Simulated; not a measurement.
Reaction (ligand exchange at the Al–F bond): `C[CH]([SiH3])[AlH][F]` + NH₃ → `C[CH]([SiH3])[AlH][NH2]` + H–F

Isolated molecules relaxed with PBE0-D4/def2-TZVP; ΔE leaves out vibrations. CBS: MP2 limit from def2 TZ/QZ plus the TZ coupled-cluster correction, frozen cores. This one scheme is used for every species. DFT in def2-TZVPP. B3LYP here is the variant with VWN-RPA as its local correlation; programs differ in this. Each species was taken in one conformer, which may not be the lowest.

Q: Is it downhill or uphill in electronic energy at CCSD(T)/CBS, and by how much? (Best estimate.)

A: the program gave: Uphill: ΔE = +91.8 kJ/mol.

Q: What do these levels give: PBE-D4, B3LYP-D4, ωB97X-V, ωB97M-V, PBE0, CCSD/def2-TZVPP, CCSD(T)/def2-TZVPP, HF/def2-QZVPP, MP2/def2-QZVPP, SCS-MP2/def2-QZVPP, HF/CBS(def2), CCSD/CBS(def2)? (Best estimate.)

A: the program gave: PBE-D4 89.9, B3LYP-D4 94.8, ωB97X-V 95.4, ωB97M-V 94.0, PBE0 93.1, CCSD/def2-TZVPP 93.3, CCSD(T)/def2-TZVPP 91.4, HF/def2-QZVPP 106.4, MP2/def2-QZVPP 91.3, SCS-MP2/def2-QZVPP 94.8, HF/CBS(def2) 106.7, CCSD/CBS(def2) 93.7 kJ/mol.

Largest T1 diagnostic among the species: 0.012.

In def2-TZVPP, CCSD(T) changes the Hartree–Fock value by −13.5 kJ/mol (the triples alone add −2.0 kJ/mol) and MP2 changes it by −14.4 kJ/mol. The D4 term adds −6.4 kJ/mol with B3LYP and −3.6 kJ/mol with PBE0; it sums over pairs of atoms, weighted by their polarisabilities, and B3LYP, whose exchange is more repulsive, gets the larger term.

Wall-clock times of runs on species here (2 to 15 atoms): B97M-V/def2-TZVPP single point (3 runs), 0.45 to 12 s each; B3LYP-D4/def2-TZVPP single point (4 runs), 0.25 to 7 s each; wB97M-V/def2-TZVPP single point (4 runs), 0.55 to 15 s each; CCSD(T)/def2-TZVPP single point (4 runs), 0.25 s to 15 min each. They ran on 2 to 4 threads of AMD EPYC 7R13 or Arm Neoverse V2 (where recorded). Some hosts were shared, so the times are rough. The program was a development build.
